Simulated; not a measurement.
This geometry of C$_{2}$H$_{7}$AlClF (12 atoms, charge 0, multiplicity 1) is a first-order saddle point.

These are results of an electronic-structure code, RKS PBE0-D4/def2-SVP, not measurements.

```xyz
12
Properties=species:S:1:pos:R:3
Al 0.014 0.292 -0.140
F 0.008 0.102 1.663
C 1.761 -0.077 -0.900
H 1.917 -1.161 -1.037
H 1.876 0.392 -1.892
H 2.575 0.296 -0.258
C -1.747 0.000 -0.904
H -1.950 -1.076 -1.040
H -2.545 0.409 -0.265
H -1.839 0.472 -1.896
Cl 0.063 2.561 0.784
H 0.036 1.389 1.652
```

**Question.** Which two structures does it join? (They come from a converged band through this point; their orientation in space is the band's.)

**Answer.** Bonds broken: Cl11–H12. Bonds formed: F2–H12.

First end point:

```xyz
12
Properties=species:S:1:pos:R:3
Al 0.011 0.107 -0.083
F 0.006 -0.088 1.632
C 1.755 -0.082 -0.921
H 1.971 -1.141 -1.143
H 1.812 0.464 -1.877
H 2.565 0.286 -0.271
C -1.742 -0.019 -0.913
H -2.074 -1.072 -0.965
H -2.505 0.531 -0.337
H -1.746 0.374 -1.943
Cl 0.073 2.610 0.851
H 0.045 1.631 1.739
```

Last end point:

```xyz
12
Properties=species:S:1:pos:R:3
Al 0.020 0.573 -0.278
F 0.007 0.098 1.706
C 1.750 -0.038 -0.919
H 1.791 -1.136 -1.018
H 1.963 0.381 -1.917
H 2.573 0.274 -0.256
C -1.738 0.033 -0.909
H -1.863 -1.063 -0.882
H -2.549 0.481 -0.315
H -1.890 0.345 -1.956
Cl 0.070 2.605 0.617
H 0.035 1.048 1.894
```

**Question.** How far does it lie above each of them?

**Answer.** 1.0 kcal/mol above the first and 4.0 kcal/mol above the second. This is the barrier of this one path; another mechanism may lie lower. The orbitals stay closed-shell, which can raise the energy where a bond breaks towards radicals; this wasn't checked here.

The run took 2.3 min on 4 threads of Intel(R) Xeon(R) 6975P-C (Granite Rapids), with other jobs on the host, peak memory 0.28 GiB.
